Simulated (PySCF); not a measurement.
Screening by computed properties: pick the candidate that meets the target.

Species are written as SMILES; each is one conformer at its optimised geometry, gas phase, non-relativistic unless stated; the electronic structure was computed with PySCF and density fitting.

Dipoles, sizes and rotational constants follow the conformer. The torsions of the flexible species, by atom-mapped SMILES:
- `[CH3:1][c:2]1[cH:3][cH:4][c:5]([S:6](=[O:7])(=[O:8])[Cl:9])[s:10]1`: C4–C5–S6–O7 -157°
- `[F:1][CH:2]([F:3])[CH2:4][CH2:5][CH2:6][NH:7][SiH3:8]`: F1–C2–C4–C5 177°, C2–C4–C5–C6 67°, C4–C5–C6–N7 53°, C5–C6–N7–Si8 -141°
- `[SiH3:1][CH2:2][SiH2:3]/[CH:4]=[CH:5]\[SiH2:6][CH2:7][Cl:8]`: Si1–C2–Si3–C4 -179°, C2–Si3–C4–C5 -81°, C4–C5–Si6–C7 -83°, C5–Si6–C7–Cl8 -58°
- `[CH:1]#[C:2][CH2:3][C@@:4]([F:5])([SiH2:6][CH3:7])[S:8][CH3:9]`: C2–C3–C4–F5 179°, C3–C4–Si6–C7 -171°, C3–C4–S8–C9 59°
- `[CH3:1][C:2]([CH3:3])([CH2:4][F:5])[S:6](=[O:7])(=[O:8])[Cl:9]`: C1–C2–C4–F5 -66°, C1–C2–S6–O7 175°
- `[F:1][CH2:2][C:3]1=[C:4]([F:5])[CH:6]=[CH:7][SiH2:8]1`: F1–C2–C3–C4 179°

Question: Wanted: HOMO–LUMO gap above 7.5 eV (PBE0/pcSseg-1) and smallest rotational constant above 0.6 GHz (GFN2-xTB), at GFN2-xTB geometries. Which candidate meets both?
A. `[SiH3]C[SiH2]/C=C\[SiH2]CCl`
B. `FCC1=C(F)C=C[SiH2]1`
C. `FC(F)CCCN[SiH3]`
D. `Cc1ccc(S(=O)(=O)Cl)s1`
E. `CC(C)(CF)S(=O)(=O)Cl`
F. `C(C[C@@]([SiH2]C)(SC)F)#C`

Answer: E. Computed values:
```csv
species,HOMO–LUMO gap,smallest rotational constant
FCC1=C(F)C=C[SiH2]1,5.07 eV,0.941 GHz
Cc1ccc(S(=O)(=O)Cl)s1,5.57 eV,0.530 GHz
[SiH3]C[SiH2]/C=C\[SiH2]CCl,6.56 eV,0.328 GHz
C(C[C@@]([SiH2]C)(SC)F)#C,7.24 eV,0.755 GHz
FC(F)CCCN[SiH3],7.40 eV,0.699 GHz
CC(C)(CF)S(=O)(=O)Cl,7.62 eV,0.812 GHz
```

Question: Wanted: HOMO energy below -7.3 eV (PBE0/pcSseg-1) and dipole moment above 2 D (PBE0/pcSseg-1), at GFN2-xTB geometries. Which candidate meets both?
A. `CC1=CC=C(S(=O)(=O)Cl)S1`
B. `[SiH3]C[SiH2]/C=C\[SiH2]CCl`
C. `FC(F)CCCN[SiH3]`
D. `C(C[C@@]([SiH2]C)(SC)F)#C`
E. `FCC1=C(F)C=C[SiH2]1`

Answer: A. Computed values:
| species | HOMO energy | dipole moment |
| --- | --- | --- |
| [SiH3]C[SiH2]/C=C\[SiH2]CCl | -7.80 eV | 1.71 D |
| CC1=CC=C(S(=O)(=O)Cl)S1 | -7.68 eV | 6.07 D |
| FC(F)CCCN[SiH3] | -7.00 eV | 2.93 D |
| FCC1=C(F)C=C[SiH2]1 | -6.77 eV | 1.47 D |
| C(C[C@@]([SiH2]C)(SC)F)#C | -6.66 eV | 0.64 D |

Timing: 6 timed runs behind this (PBE0/pcSseg-1 NMR shielding; inputs of 14 to 21 atoms) took 21 s to 2.4 min of wall time each (median 76 s), on one thread of various Arm Neoverse and Intel Xeon processors (where recorded). Some hosts were shared with other jobs, which can slow a run.
